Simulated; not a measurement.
Saddle point of C2H8BFO, singlet (C₂H₇BO ([CH3][B]([CH3])[OH]) + HF → C₂H₆BF ([CH3][B]([CH3])[F]) + H₂O; bonds formed: B1–F6, O2–H5; bonds broken: B1–O2, H5–F6), PBE0-D4/def2-TZVP structure:

B1  (0.095, -0.004, 0.113)
O2  (1.613, -0.156, 0.200)
C3  (-0.675, -1.291, 0.573)
C4  (-0.411, 0.932, -1.047)
H5  (1.292, 0.572, 1.153)
F6  (0.302, 0.970, 1.516)
H7  (2.056, 0.363, -0.479)
H8  (-0.701, -2.021, -0.243)
H9  (-1.712, -1.065, 0.833)
H10  (-0.206, -1.777, 1.432)
H11  (-0.377, 0.401, -2.005)
H12  (0.176, 1.850, -1.154)
H13  (-1.451, 1.227, -0.890)
(Å)

Energies are electronic, without zero-point energy. Barriers and step energies count from the start structure reached by relaxing down the imaginary mode; all methods use the PBE0-D4 structures, on which another method's saddle can fall below an end. Program: an electronic-structure code. Basis: def2-TZVPP, with def2-QZVPP for the basis limit. Cores are frozen in the correlated methods. B3LYP uses VWN-RPA correlation. Extrapolation: Hartree–Fock as exp(−7.88 √X), correlation as X^−2.97.

| method | barrier (kcal/mol) | step energy (kcal/mol) |
| --- | --- | --- |
| SPW92 | 11.52 | 0.36 |
| PBE-D4 | 18.14 | 2.33 |
| BLYP-D4 | ? | 3.34 |
| r2SCAN-D4 | 18.73 | 0.47 |
| B97M-V | ? | 0.70 |
| PBE0-D4 | 20.53 | 2.03 |
| B3LYP-D4 | 23.13 | 3.03 |
| r2SCAN0-D4 | 20.74 | 0.76 |
| BHLYP-D4 | 25.74 | 2.41 |
| CAM-B3LYP-D4 | 22.04 | 2.29 |
| wB97X-V | 20.88 | 0.93 |
| wB97M-V | 20.50 | 0.50 |
| B2PLYP | 23.02 | 2.66 |
| PBE-QIDH | ? | 1.44 |
| RPA on PBE | 20.24 | 0.17 |
| HF | 34.09 | 3.63 |
| MP2 | 20.81 | 1.32 |
| CCSD | 23.63 | 1.29 |
| CCSD(T) | 21.62 | 0.92 |

Fill in the withheld barriers. (Judge from chemistry; the value comes from the calculation.)

Computed: BLYP-D4 21.65; PBE-QIDH 21.38; B97M-V 22.60 kcal/mol. Each is the energy of the saddle less that of the start structure, by the same method.

For comparison, the barrier by CCSD(T) at an estimated basis limit (MP2 extrapolated from triple and quadruple zeta, plus CCSD(T) − MP2 in triple zeta) is 23.27 kcal/mol.

No T1 diagnostic of these runs exceeds 0.012.

Steps of this kind, hydrogen fluoride cutting a network bond, underlie vapour etching and the fluorination step of atomic layer etching.

Labels in which every atom is bracketed show which atoms are joined, not bond orders.

For scale, one of the runs: CCSD(T)/def2-TZVPP, 267 basis functions, launched by `dft run in.yaml --threads 8 --pin off --events-out ev --progress --plain --max-ram 19148MiB`. Hardware: 8 CPU threads of an Arm Neoverse V1, shared host. Wall time 2.1 min; peak host memory 7.4 GiB.
